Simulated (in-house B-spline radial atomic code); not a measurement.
A calculation on Cf IV (Cf3+): its settings, and results tabulated from the run. Level of theory: Dirac-Kohn-Sham LC-wPBE, spherical fractional occupations, exact exchange averaged over the configuration, Fermi nucleus of rms radius 5.84348 fm; calculated with an all-electron radial atomic-structure program (B-spline basis).

Command:
```bash
python run_scf.py task.json out
```
Settings (nuclear radius in fm, mass in u):
```
Z                98
configuration    [Rn] 5f9
hamiltonian      dirac
method           lc_wpbe
spin_polarised   False
nucleus          fermi
rms_radius       5.84348
atomic_mass      251.07959
speed_of_light   137.035999084
exact_exchange   averaged over the configuration
```

Output (hartree, bohr):
```
 radial grid: 77 intervals, B-splines of order 8, outer radius 51.8919 bohr

 iter        energy (Eh)    residual
    1      -33046.401246    2.09e+00
    2      -33061.090403    7.50e-01
    3      -33072.583769    1.86e-01
    4      -33073.282652    5.94e-02
    5      -33073.361858    3.01e-02
    6      -33073.373644    4.92e-03
    7      -33073.373762    2.45e-03
    8      -33073.373992    4.41e-04
    9      -33073.373999    2.39e-05
   10      -33073.373999    3.96e-06
   11      -33073.373999    1.38e-07

 total energy                    -33073.37400
 kinetic                           41979.9763
 electron-nucleus                 -86641.3795
 Hartree                           12125.1554
 exact exchange                      -20.2531
 exchange-correlation               -516.8731

 first-order corrections (not in the total)
   Gaunt                            53.1216
   retardation                      -5.5579
   frequency dependence             -1.3536
   self-energy                      44.9453
   Uehling                         -12.4195
   Wichmann-Kroll                    0.7069
   recoil                            0.0396

 orbital      occ     eigenvalue          <r>       <r^2>       <1/r>       r_max    small
 1s1/2      2.000     -4966.4341    0.0124028 0.000218143     137.758    0.007213  1.48e-01
 2s1/2      2.000      -951.5674    0.0511649  0.00317698       35.37     0.04398  3.53e-02
 2p1/2      2.000      -920.8817    0.0410024  0.00215205     35.4059     0.03075  3.55e-02
 2p3/2      4.000      -727.3850    0.0520866  0.00330949     24.5289     0.04049  2.92e-02
 3s1/2      2.000      -245.9369     0.133615   0.0206047     12.7711      0.1246  1.22e-02
 3p1/2      2.000      -231.6356     0.124954    0.018358     12.6951      0.1148  1.22e-02
 3p3/2      4.000      -186.3162     0.144789   0.0243992     9.80885       0.134  1.03e-02
 3d3/2      4.000      -163.7034     0.124371   0.0181569     9.71223      0.1025  1.02e-02
 3d5/2      6.000      -154.8627     0.130115   0.0197449     9.17066      0.1075  9.79e-03
 4s1/2      2.000       -65.8494     0.288703    0.094265     5.48081      0.2764  4.55e-03
 4p1/2      2.000       -59.2164     0.285831    0.093165     5.37533      0.2716  4.45e-03
 4p3/2      4.000       -47.0303     0.323895    0.119181     4.38787       0.308  3.73e-03
 4d3/2      4.000       -36.5129     0.318198    0.116633     4.21311      0.2949  3.52e-03
 4d5/2      6.000       -34.3253     0.329222    0.124621      4.0226       0.305  3.35e-03
 5s1/2      2.000       -15.9782     0.590376    0.389822     2.47515      0.5651  1.55e-03
 5p1/2      2.000       -13.2715     0.609228    0.416978     2.36458      0.5775  1.45e-03
 5p3/2      4.000       -10.1807     0.689436    0.533609      1.9897      0.6505  1.18e-03
 4f5/2      6.000       -20.4732     0.313128    0.114147      3.7782      0.2557  3.01e-03
 4f7/2      8.000       -19.8736     0.318431    0.117893     3.70664      0.2601  2.94e-03
 5d3/2      4.000        -6.1985     0.757705    0.652216     1.77039      0.6914  9.73e-04
 5d5/2      6.000        -5.7375     0.785271    0.700614      1.6953      0.7144  9.15e-04
 6s1/2      2.000        -3.3043      1.29879     1.88519      1.0355       1.188  3.77e-04
 6p1/2      2.000        -2.4561      1.42712      2.2856    0.931203       1.282  3.11e-04
 6p3/2      4.000        -1.9337      1.66148     3.09631    0.776254       1.482  2.29e-04
 5f5/2      3.857        -1.4126      1.10589     1.47512     1.19831      0.8561  4.90e-04
 5f7/2      5.143        -1.3484       1.1373     1.56434     1.16539      0.8733  4.67e-04
```

Run time, properties included: 32 s on 1 thread of Arm Neoverse N1 (shared host).

For the Dirac Hamiltonian the kinetic term is c α·p + (β - 1)c².
